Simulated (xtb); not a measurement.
Al2Br4Cl2, singlet, from a rough starting geometry (GFN-xTB shapes and energies of metal compounds can be far from the true ones); GFN2-xTB (xtb).

xtb was given this input:
```
$ xtb mol.xyz --gfn 2 --opt vtight --json

# file mol.xyz
8

Al     1.59214957    -0.01470849     0.03310665
Al    -1.54996941     0.02373513     0.01273199
Cl     0.02483419     1.55518163     0.01926402
Br     2.58999557     0.01432014     1.96970493
Br     2.64548167     0.03447680    -1.94369696
Cl     0.03414287    -1.55645403     0.06078712
Br    -2.63740952     0.05274793     1.96450082
Br    -2.62423847    -0.06779758    -1.96645630
```

It wrote (shortened):

```
   ID    Z sym.   atoms
    1   13 Al     1, 2
    2   17 Cl     3, 6
    3   35 Br     4, 5, 7, 8

           -------------------------------------------------
          |                Calculation Setup                |
           -------------------------------------------------

molecular fragmentation (1/2 indicates fragments):
11111112
# atoms in fragment 1/2:     7     1
 fragment masses (1/2) :      364.58       79.90
CMA distance (Bohr)    :   7.580
constraining FC (au)   :  0.0500

           -------------------------------------------------
          |                 G F N 2 - x T B                 |
           -------------------------------------------------

          ...................................................
          :                      SETUP                      :
          :.................................................:
          :  # basis functions                  80          :
          :  # atomic orbitals                  72          :
          :  # shells                           24          :
          :  # electrons                        48          :
          :  max. iterations                   250          :
          :  Hamiltonian                  GFN2-xTB          :
          :  restarted?                      false          :
          :  GBSA solvation                  false          :
          :  PC potential                    false          :
          :  electronic temp.          300.0000000     K    :
          :  accuracy                    1.0000000          :
          :  -> integral cutoff          0.2500000E+02      :
          :  -> integral neglect         0.1000000E-07      :
          :  -> SCF convergence          0.1000000E-05 Eh   :
          :  -> wf. convergence          0.1000000E-03 e    :
          :  Broyden damping             0.4000000          :
          :  net charge                          0          :
          :  unpaired electrons                  0          :
          ...................................................

 iter      E             dE          RMSdq      gap      omega  full diag
   1    -27.9166844 -0.279167E+02  0.126E+01    6.73       0.0  T
   2    -28.0571216 -0.140437E+00  0.120E+01    6.16       1.0  T
   3    -28.0808796 -0.237580E-01  0.708E+00    6.71       1.0  T
   4    -28.0778842  0.299542E-02  0.572E+00    6.22       1.0  T
   5    -28.0909057 -0.130215E-01  0.121E+00    6.63       1.0  T
[...]
         :: total energy             -28.024152444413 Eh    ::
 * total energy  :   -28.0241524 Eh     change       -0.5822436E-09 Eh
 * total energy  :   -28.0246698 Eh     change       -0.5174044E-03 Eh
 * total energy  :   -28.0258186 Eh     change       -0.1148795E-02 Eh
 * total energy  :   -28.0253744 Eh     change        0.4442303E-03 Eh
 * total energy  :   -28.0260180 Eh     change       -0.6435680E-03 Eh
 * total energy  :   -28.0260224 Eh     change       -0.4368502E-05 Eh
 * total energy  :   -28.0260317 Eh     change       -0.9303003E-05 Eh
 * total energy  :   -28.0260340 Eh     change       -0.2344809E-05 Eh
 * total energy  :   -28.0260344 Eh     change       -0.4212065E-06 Eh
 * total energy  :   -28.0260350 Eh     change       -0.5390127E-06 Eh
 * total energy  :   -28.0260350 Eh     change       -0.5072418E-07 Eh
   *** GEOMETRY OPTIMIZATION CONVERGED AFTER 11 ITERATIONS ***
         :: total energy             -28.026035009315 Eh    ::
[...]
     1  13 Al       3.416     0.383    93.048    19.656
     2  13 Al       3.416     0.383    93.049    19.656
     3  17 Cl       1.555    -0.021    99.868    15.289
     4  35 Br       0.796    -0.181   189.673    22.204
     5  35 Br       0.796    -0.181   189.669    22.204
     6  17 Cl       1.555    -0.021    99.869    15.289
     7  35 Br       0.796    -0.181   189.672    22.204
     8  35 Br       0.796    -0.181   189.668    22.204

 Mol. C6AA /au·bohr⁶  :       8791.216526
 Mol. C8AA /au·bohr⁸  :     563293.528254
 Mol. α(0) /au        :        158.707352

Wiberg/Mayer (AO) data.
largest (>0.10) Wiberg bond orders for each atom

 ---------------------------------------------------------------------------
     #   Z sym  total        # sym  WBO       # sym  WBO       # sym  WBO
 ---------------------------------------------------------------------------
     1  13 Al   4.066 --     5 Br   1.239     4 Br   1.239     6 Cl   0.732
                             3 Cl   0.731     2 Al   0.102
     2  13 Al   4.067 --     8 Br   1.239     7 Br   1.239     3 Cl   0.732
                             6 Cl   0.731     1 Al   0.102
     3  17 Cl   1.640 --     2 Al   0.732     1 Al   0.731
     4  35 Br   1.378 --     1 Al   1.239
     5  35 Br   1.378 --     1 Al   1.239
     6  17 Cl   1.640 --     1 Al   0.732     2 Al   0.731
     7  35 Br   1.378 --     2 Al   1.239
     8  35 Br   1.378 --     2 Al   1.239
 ---------------------------------------------------------------------------

Topologies differ in total number of bonds
Writing topology from bond orders to xtbtopo.mol

molecular dipole:
                 x           y           z       tot (Debye)
 q only:       -0.000       0.000       0.000
   full:       -0.000       0.000       0.002       0.006
molecular quadrupole (traceless):
                xx          xy          yy          xz          yz          zz
 q only:       -5.649      -0.052      10.201      -0.005      -0.191      -4.552
  q+dip:      -11.396      -0.124      26.522       0.021      -0.539     -15.126
   full:       -7.260      -0.113      27.240       0.067      -0.611     -19.980

optimized geometry written to: xtbopt.xyz

           -------------------------------------------------
          | TOTAL ENERGY              -28.026035009315 Eh   |
          | GRADIENT NORM               0.000441778183 Eh/α |
          | HOMO-LUMO GAP               6.409867048628 eV   |
           -------------------------------------------------
```
